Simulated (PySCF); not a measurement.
C5H4O3.
Structure used (GFN2-xTB), in Å, numbered top down from 1:
```
atom  x, y, z in Å
O1     2.305   -0.675    0.436
C2     1.217   -1.163    0.401
C3     0.015   -0.570   -0.313
C4     0.225    0.777   -0.922
C5    -0.570    1.636   -0.297
O6    -1.348    1.051    0.675
C7    -1.074   -0.266    0.731
O8    -1.595   -1.033    1.481
H9     0.967   -2.109    0.912
H10   -0.356   -1.327   -1.011
H11    0.931    0.986   -1.699
H12   -0.715    2.692   -0.422
```

Computed, not measured: TDDFT PBE0/def2-SVPD, vertical, gas phase, core orbitals frozen in the response (PySCF).

Ground-to-excited transition dipoles (e·a0, same axes as the geometry; the sign carries no meaning), for the states with f of 0.002 or more among the lowest 6:

| state | E (hartree) | μx | μy | μz |
| --- | --- | --- | --- | --- |
| S2 | 0.1906 | -0.147 | -0.065 | 0.216 |
| S3 | 0.1988 | 0.272 | -0.076 | -0.009 |
| S4 | 0.2095 | -0.478 | 0.216 | 0.335 |
| S5 | 0.2211 | 0.108 | 0.110 | -0.273 |
| S6 | 0.2344 | 0.428 | -0.200 | -0.061 |

Work out the oscillator strengths.

f = (2/3) ΔE |μ|² with ΔE in hartree (27.2114 eV).

| state | \|μ\|² (au) | \|μ\| (D) | f |
| --- | --- | --- | --- |
| S2 | 0.072 | 0.68 | 0.009 |
| S3 | 0.080 | 0.72 | 0.011 |
| S4 | 0.388 | 1.58 | 0.054 |
| S5 | 0.098 | 0.80 | 0.015 |
| S6 | 0.227 | 1.21 | 0.035 |

Which bond between heavy atoms lies closest to the direction of the S4 transition dipole?

C3–C7, at 12° from it; next C4–C5 at 20°.

What angle do the transition dipoles of S3 and S6 make?

|cos θ| = |μa·μb| / (|μa| |μb|) = 0.98, so θ ≈ 11° (taken between 0 and 90°, since the signs are arbitrary).

What peak molar absorption coefficient would the strongest computed level give as a lone Gaussian band 0.4 eV wide at half height?

ε(max) = 2.175×10⁸ f / FWHM, with the width in cm⁻¹. S4: 2.175×10⁸ × 0.0541 / 3226 ≈ 3600 L mol⁻¹ cm⁻¹.

One conformer stands for the species.

Cost: the TDDFT PBE0/def2-SVPD run behind this (12 atoms in its input) needed 67 s (wall time) on one thread of AMD EPYC, with a peak memory of 0.83 GiB. The host was shared, so the time is rough.
